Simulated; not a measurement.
Reactions of CH$_{5}$BOSi, SMILES `CB1O[SiH2]1`.

Gas-phase electronic energies from the program, PBE0-D4/def2-TZVP geometries. CCSD(T)/CBS is the MP2 limit (def2-TZVPP, def2-QZVPP) plus CCSD(T) − MP2 in def2-TZVPP, frozen cores. DFT in def2-TZVPP. def2 core potentials past Kr. For Ge, In, Mo outer-core shells are correlated without core-valence functions, which leaves a few kJ/mol of doubt a bond. Scalar relativity is left out up to krypton. Each species was taken in one conformer, which may not be the lowest. Close contacts that the SMILES don't draw, and that count in the energies: H···Si 1.61 Å in `ClC1[SiH2][SiH2]1`.

```csv
reaction,r2SCAN-D4 (eV),ωB97X-V (eV)
`CB1O[SiH2]1` + `[NH2][Mo]([OH])(=[S])=[S]` → `OB1O[SiH2]1` + `[CH3][Mo]([NH2])(=[S])=[S]`,-0.10,-0.16
`CB1O[SiH2]1` + `OC1(O)BC1` → `COC1(O)BC1` + `B1O[SiH2]1`,1.08,1.00
`CB1O[SiH2]1` + `CC[NH][AlH2]` → `CC[N](C)[AlH2]` + `B1O[SiH2]1`,1.00,0.94
`CB1O[SiH2]1` + `NC1[SiH2]S1` → `CB1O[SiH]1N` + `C1[SiH2]S1`,-1.29,-1.38
`CB1O[SiH2]1` + `ClC1[SiH2][SiH2]1` → `ClB1O[SiH2]1` + `CC1[SiH2][SiH2]1`,-1.41,-1.43
`CB1O[SiH2]1` + `[F][In]([Cl])[GeH3]` → `[GeH3][B]1O[SiH2]1` + `[CH3][In]([F])[Cl]`,0.92,0.89
`CB1O[SiH2]1` + `NB1C=N1` → `NB1O[SiH2]1` + `CB1C=N1`,-0.11,-0.13
`CB1O[SiH2]1` + `OC(F)[O][GeH3]` → `CB1O[SiH]1[GeH3]` + `OC(O)F`,0.09,0.18
`CB1O[SiH2]1` + `N=C(F)F` → `FB1O[SiH2]1` + `CC(=N)F`,-1.44,-1.48
`CB1O[SiH2]1` + `S[CH2][ZnH]` → `B1O[SiH2]1` + `CS[CH2][ZnH]`,0.66,0.63
```

Give the CCSD(T)/CBS values in the same order. (An estimate is asked.)

The calculation gave: -0.25, 1.04, 0.95, -1.39, -1.35, 0.84, -0.11, 0.12, -1.58, 0.62 eV.

Largest T1 diagnostic: 0.025, for `[NH2][Mo]([OH])(=[S])=[S]`.

Wall times of runs on species here (5 to 15 atoms): PBE0-D4/def2-TZVPP single point (29 runs), 1.5 to 5 s each; wB97X-V/def2-TZVPP single point (29 runs), 4.6 to 14 s each; PBE0-D4/def2-TZVP relaxation (29 runs), 12 to 69 s each; PBE0-D4/def2-TZVP vibrational analysis (23 runs), 34 s to 3.7 min each. They ran on 2 to 4 threads of various AMD EPYC, Arm Neoverse and Intel Xeon processors (where recorded). Some hosts were shared, and the program was a development build.
